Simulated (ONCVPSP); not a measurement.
## PBEsol ONCV dataset for gold (Au), scalar-relativistic all-electron reference.

* Element: Au (Z = 79)
* Generator: ONCVPSP 4.0.1
* Type: optimised norm-conserving Vanderbilt (ONCV)
* Functional: PBEsol
* Relativity: scalar-relativistic
* Frozen core: [Xe]
* Valence charge: 25
* Reference configuration: 4f14 5d10 6p1
* Partial waves: s scattering state at 0.22 Ha: rc 2.45 bohr, ncon 4, nbas 7, qcut 2.5 1/bohr, 2 projectors, debl 3.5 Ha; 6p: rc 3.00 bohr, ncon 3, nbas 7, qcut 2.3 1/bohr, 2 projectors, debl 1.6 Ha; 5d: rc 1.55 bohr, ncon 4, nbas 7, qcut 5.8 1/bohr, 1 projector; 4f: rc 0.80 bohr, ncon 4, nbas 9, qcut 21.8 1/bohr, 1 projector
* Local potential: polynomial inside 0.50 bohr (lpopt 5, dvloc0 2 Ha)
* Core correction: Teter function, fcfact 5.25, rcfact 1.3

In the s channel the program set the typed energies aside and used 0.050, 3.550 Ha.

All-electron outer shells of the reference configuration (PBEsol, scalar-relativistic, ld1.x):

```csv
shell,level (eV),outermost node (bohr),outermost maximum (bohr)
4f,-83.36,–,0.37
5p,-62.03,0.52,0.96
5d,-9.03,0.56,1.21
6p,-1.81,1.32,3.38
```

What the tests gave:

* Cutoffs needed: 209 Ha and 225 Ha (the cutoffs (Ha) at which the residual kinetic energy of the hardest occupied pseudo-wave falls to 1 and 0.1 mHa per electron)
* Ghost test: ghosts flagged at negative energy: s at -1462.9 eV, s at -233.9 eV, p at -971.1 eV, p at -79.9 eV, d at -120.7 eV (a further GHOST(-) flag falls on a real empty level of the atom); GHOST(+) flagged for s at 134.6 eV; a true bound ghost makes a file unfit for plane-wave use
* Configuration tests: 1 of 4 tests not solved or not reliable
* rms error of d²Exc/dni dnj: 10.35 mHa without and 7.75 mHa with the model core

Generation and tests took about 5.5 s on one core of a shared server CPU.
